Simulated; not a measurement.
`C[O][Mo](=[NH])(=[NH])[N](C)C` → `C[N]=[Mo]([NH2])(=[O])[N](C)C`  (isomerisation)

Gas-phase electronic energies from the program, PBE0-D4/def2-TZVP geometries. CCSD(T)/CBS adds triple-zeta CCSD(T) − MP2 to the extrapolated MP2 energy (def2 sets, frozen cores). Functionals use def2-TZVPP. def2 core potentials past Kr. For Mo outer-core shells are correlated without core-valence functions, which leaves a few kJ/mol of doubt a bond. One conformer a species, not always the lowest.

`C[O][Mo](=[NH])(=[NH])[N](C)C`:

Cartesian coordinates in Å:
```
C -1.206 1.332 2.336
O -1.138 0.042 1.792
Mo 0.260 -0.708 0.761
N 1.780 -0.106 1.345
N 0.102 -2.436 0.819
N 0.111 -0.163 -1.089
C 0.801 0.974 -1.655
C -0.622 -0.915 -2.082
H -1.434 2.076 1.562
H -2.006 1.360 3.082
H -0.263 1.614 2.819
H 2.694 -0.195 1.768
H 0.418 -3.369 1.040
H 1.487 0.655 -2.453
H 1.379 1.494 -0.892
H 0.088 1.684 -2.095
H -1.405 -0.296 -2.538
H 0.047 -1.253 -2.886
H -1.093 -1.789 -1.635
```

`C[N]=[Mo]([NH2])(=[O])[N](C)C`:

```xyz
19

C    -0.399   -2.887    1.096
N    -0.296   -1.730    0.277
Mo   -0.926   -0.207   -0.269
N    -1.208   -0.392   -2.190
O    -2.368    0.260    0.490
N     0.449    1.100    0.113
C     1.841    0.861    0.396
C     0.113    2.504    0.058
H     0.481   -2.968    1.744
H    -1.294   -2.873    1.727
H    -0.428   -3.787    0.471
H    -0.841   -1.136   -2.760
H    -1.846    0.190   -2.711
H     2.484    1.273   -0.395
H     2.034   -0.208    0.471
H     2.134    1.338    1.341
H     0.385    3.006    0.997
H     0.643    3.010   -0.761
H    -0.959    2.646   -0.094
```

(1) Is it downhill or uphill in electronic energy at CCSD(T)/CBS, and by how much? (An estimate is asked.)

(2) What do these levels give: CAM-B3LYP-D4, ωB97X-V, BHLYP, CAM-B3LYP, CCSD(T)/def2-TZVPP, CCSD/CBS(def2)? (Estimate.)

Largest T1 diagnostic among the species: 0.020, so the coupled-cluster value is less sure than usual.

## Answers

(1) Computed: Downhill: ΔE = -94.8 kJ/mol.

(2) The calculation gave: CAM-B3LYP-D4 -98.1, ωB97X-V -100.7, BHLYP -95.2, CAM-B3LYP -99.0, CCSD(T)/def2-TZVPP -97.0, CCSD/CBS(def2) -92.2 kJ/mol.

From PBE to PBE0 (25 % exact exchange), in def2-TZVPP and without D4, ΔE moves by +3.5 kJ/mol. Leaving LDA and LC-ωPBE aside and taking each functional with its dispersion term where it has one, the values, not all of them listed here, spread over 13.4 kJ/mol, from revPBE-D4 to BHLYP-D4. LDA lies +3.7 kJ/mol from PBE without D4.

Wall times of runs on species here (19 atoms): BHLYP-D4/def2-TZVPP single point (2 runs), 2.6 to 6.5 s each; revPBE-D4/def2-TZVPP single point (2 runs), 3.1 to 6.5 s each; wB97X-V/def2-TZVPP single point (2 runs), 4.1 to 7.5 s each; B3LYP-D4/def2-TZVPP single point (2 runs), 3.8 to 8 s each; PBE-D4/def2-TZVPP single point (2 runs), 4.3 to 7.5 s each; PBE0-D4/def2-TZVP relaxation (2 runs), 43 to 49 s each. They ran on one NVIDIA H100 GPU, with 4 threads of AMD EPYC 7R13. The hosts and some GPUs were shared, so the times are rough. The program was a development build.
